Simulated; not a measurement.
Reaction (redistribution): `[CH3][SnH2][SiH2]N` + `F[SiH]([AlH2])S` → `N[SiH2][SiH](F)S` + `[CH3][SnH2][AlH2]`

Gas-phase electronic energies from the program, PBE0-D4/def2-TZVP geometries. CBS: MP2 limit from def2 TZ/QZ plus the TZ coupled-cluster correction, frozen cores. def2 core potentials past Kr. For Sn outer-core shells are correlated without core-valence functions, which leaves a few kJ/mol of doubt a bond. One conformer a species, not always the lowest. Close contacts that the SMILES don't draw, and that count in the energies: S···Al 2.53 Å in `F[SiH]([AlH2])S`.

`[CH3][SnH2][SiH2]N`:

Z-matrix (Å, degrees):
```
C
Sn 1 2.151
H 1 1.090 2 110.0
H 1 1.090 2 110.0 3 -120.1
H 1 1.090 2 110.0 3 119.9
Si 2 2.580 1 111.0 3 58.0
H 2 1.718 1 107.6 3 -63.1
H 2 1.716 1 108.1 3 -178.2
N 6 1.729 2 115.5 1 -58.2
H 6 1.489 2 108.4 1 61.6
H 6 1.488 2 108.9 1 -179.7
H 9 1.008 6 118.7 2 72.9
H 9 1.008 6 119.1 2 -66.3
```

`F[SiH]([AlH2])S`:

Z-matrix (Å, degrees):
```
Si
Al 1 2.396
S 1 2.286 2 65.4
F 1 1.604 2 127.1 3 -92.9
H 1 1.488 2 126.4 3 85.8
H 2 1.582 1 115.0 3 -95.8
H 2 1.582 1 117.7 3 90.5
H 3 1.346 1 92.3 2 -85.1
```

`N[SiH2][SiH](F)S`:

Cartesian coordinates in Å:
```
N 0.988 0.240 -1.349
Si -0.590 -0.307 -0.889
Si -0.571 -0.340 1.455
F 0.236 -1.639 1.957
S 0.399 1.457 2.030
H 1.089 0.736 -2.221
H 1.779 -0.368 -1.201
H -1.556 0.721 -1.360
H -0.999 -1.627 -1.455
H -1.878 -0.373 2.154
H 1.102 1.501 0.879
```

`[CH3][SnH2][AlH2]`:

```xyz
10

C     1.012    0.505   -1.423
Sn    0.581   -0.103    0.596
Al   -2.001   -0.514    1.095
H     2.087    0.638   -1.545
H     0.665   -0.255   -2.123
H     0.509    1.446   -1.645
H     1.494   -1.526    0.907
H     1.232    1.094    1.643
H    -3.083   -0.415   -0.067
H    -2.497   -0.869    2.563
```

```tsv
species	CCSD(T)/CBS(def2) energy (Eh)
`[CH3][SnH2][SiH2]N`	-601.29371
`F[SiH]([AlH2])S`	-1031.13636
`N[SiH2][SiH](F)S`	-1134.15864
`[CH3][SnH2][AlH2]`	-498.27916
```

(1) Work out ΔE.

Largest T1 diagnostic among the species: 0.013.

Results:

(1) ΔE = (-1134.15864) + (-498.27916) − (-601.29371) − (-1031.13636) = -0.00773 Eh = -4.9 kcal/mol.

From PBE to PBE0 (25 % exact exchange), in def2-TZVPP and without D4, ΔE moves by −1.3 kcal/mol. In def2-TZVPP, CCSD(T) changes the Hartree–Fock value by +4.6 kcal/mol (the triples alone add +0.8 kcal/mol) and MP2 changes it by +4.6 kcal/mol.

Wall-clock times of runs on species here (8 to 13 atoms): PBE0-D4/def2-TZVPP single point (4 runs), 3.5 to 4.5 s each on 2 to 4 threads; PBE0-D4/def2-TZVP relaxation (4 runs), 37 s to 2.5 min each on 2 to 4 threads; PBE0-D4/def2-TZVP vibrational analysis (2 runs), 1.8 to 2.8 min each on 2 threads; CCSD(T)/def2-TZVPP single point (4 runs), 60 s to 6.3 min each on 2 to 4 threads. They ran on Arm Neoverse V1 or Arm Neoverse V2. The hosts were shared with other jobs. The program was a development build.
